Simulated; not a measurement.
Results of a calculation; reference values are marked as such.
All-electron atom: Po in [Hg] 6p(up 2.5, down 1.5) (fractional occupations, a model configuration). Code: a radial shooting solver on a logarithmic mesh with Libxc functionals. Model: scalar-relativistic Kohn-Sham, r2SCAN, spin-polarised, spherical densities, finite nucleus; meta-GGA in the generalised Kohn-Sham scheme; Fermi nuclear charge, rms radius 5.5628 fm.

Radial electron density D(r) = 4 pi r^2 rho(r):

r (bohr),D(r) (e/bohr),spin D(r)
0.002772,51.64,-0.0000839
0.003227,60.76,-0.0000833
0.003757,70.60,-0.0000716
0.004373,80.84,-0.0000415
0.005091,91.02,0.0000186
0.005975,101.0,0.000132
0.006956,109.0,0.000313
0.008097,114.9,0.000596
0.009427,117.9,0.00102
0.01097,117.9,0.00164
0.01278,115.1,0.00249
0.01499,110.3,0.00369
0.01745,106.1,0.00511
0.02032,104.6,0.00673
0.02365,108.1,0.00836
0.02754,117.6,0.00967
0.03232,132.8,0.0102
0.03762,148.1,0.00926
0.0438,158.7,0.00678
0.05099,159.8,0.00308
0.05936,150.7,-0.000569
0.0691,136.6,-0.00211
0.08109,126.4,0.000620
0.0944,128.5,0.00738
0.1099,140.4,0.0148
0.1279,150.8,0.0174
0.1489,146.6,0.0118
0.1734,125.3,0.00218
0.2035,98.45,-0.000862
0.2369,86.52,0.0105
0.2758,92.28,0.0278
0.321,102.3,0.0321
0.3737,99.81,0.0158
0.4386,79.97,-0.00236
0.5106,55.90,0.0102
0.5944,38.69,0.0535
0.692,31.03,0.0884
0.8056,28.00,0.0736
0.9378,24.34,0.0151
1.101,18.56,-0.0263
1.281,12.90,0.0174
1.492,8.619,0.151
1.736,5.964,0.322
2.021,4.379,0.450
2.353,3.264,0.485
2.762,2.279,0.421
3.215,1.478,0.305
3.743,0.8523,0.183
4.357,0.4275,0.0904
5.072,0.1823,0.0355
5.905,0.06477,0.0107
6.929,0.01747,0.00216
8.067,0.003971,0.000293
9.391,0.0006970,0.00000974

D(r) has 4 maxima, at r = 0.0101, 0.0478, 0.133, 0.340 bohr, and minima at 0.0198, 0.0851, 0.241 bohr, inside which lie 1.86, 10.92, 30.02 electrons.

Timing: the run behind this needed 0.28 s of wall time on one thread (processor not recorded).
